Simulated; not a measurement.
Charge is removed step by step from the 6s1/2 level of neutral nobelium, starting from [Rn] 5f14 7s2. Code: a radial shooting solver on a logarithmic mesh with Libxc functionals. Model: Dirac Kohn-Sham, PBE, spin-unpolarised, spherical densities, point nucleus. At the starting occupation the eigenvalue is -63.584 eV. Estimate the energy to remove one whole electron from this level, the eigenvalue at the end, and how far E(n) bends from a straight line.

Answer. Delta-SCF 69.659 eV; final eigenvalue -76.056 eV; the deviation from the straight line is -1.562 eV at 0.5 electron removed, the largest on the grid computed. Slater's transition state (half an electron removed) gives 69.580 eV. Integrating minus the eigenvalue over the occupation (Janak's theorem) gives 69.659 eV. The mean slope of the eigenvalue, de/dn, is 12.5 eV per electron.

Timing: 9 timed runs behind this took 0.3 to 0.33 s of wall time each (median 0.31 s), on one thread (processor not recorded).
